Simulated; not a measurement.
Results of a calculation; reference values are marked as such.
Valence configurations of neutral roentgenium (all share [Rn]). Code: a radial shooting solver on a logarithmic mesh with Libxc functionals. Model: scalar-relativistic Kohn-Sham, LDA (Slater exchange, Perdew-Wang correlation), spin-polarised, spherical densities, point nucleus; open shells are filled with parallel spins first (spin-orbit coupling, left out, can overturn this in heavy ions). Energies are relative to 5f14 6d10 7s1; eigenvalues in eV for spin up.

| valence | E (eV) | moment (Bohr magnetons) | e(5f) | e(6d) | e(7p) | e(7s) |
|---|---|---|---|---|---|---|
| 5f14 6d10 7s1 | 0.000 | 1 | -63.183 | -6.734 | - | -9.004 |
| 5f13 6d10 7s2 | 57.993 | 1 | -71.422 | -8.437 | - | -9.460 |
| 5f14 6d9 7s2 | -1.960 | 1 | -64.834 | -7.755 | - | -9.448 |
| 5f14 6d10 7s0.5 7p0.5 | 4.038 | 1 | -64.490 | -7.900 | -1.768 | -9.983 |
| 5f12 6d10 7s2 7p1 | 132.16 | 3 | -82.781 | -13.105 | -2.560 | -12.412 |
| 5f14 6d9.5 7s1.5 | -1.016 | 1 | -63.994 | -7.234 | - | -9.221 |
| 5f13 6d10 7s1 7p1 | 66.404 | 3 | -73.985 | -10.991 | -2.508 | -11.757 |
| 5f14 6d9 7s1 7p1 | 6.020 | 3 | -67.292 | -10.193 | -2.538 | -11.644 |
| 5f13.5 6d10 7s1 7p0.5 | 32.132 | 2 | -68.569 | -8.872 | -1.851 | -10.421 |
| 5f12 6d10 7s1 7p2 | 141.60 | 5 | -84.963 | -15.256 | -3.665 | -14.292 |

A standard periodic table (an extrapolation for this element) lists [Rn] 5f14 6d10 7s1 as the ground configuration; this level of theory puts 5f14 6d9 7s2 lower, by 1.960 eV. The energies are those of spherical high-spin densities, not of single terms.

Timing: 10 timed runs behind this needed 0.53 to 0.56 s of wall time each (median 0.54 s), on one thread (processor not recorded).
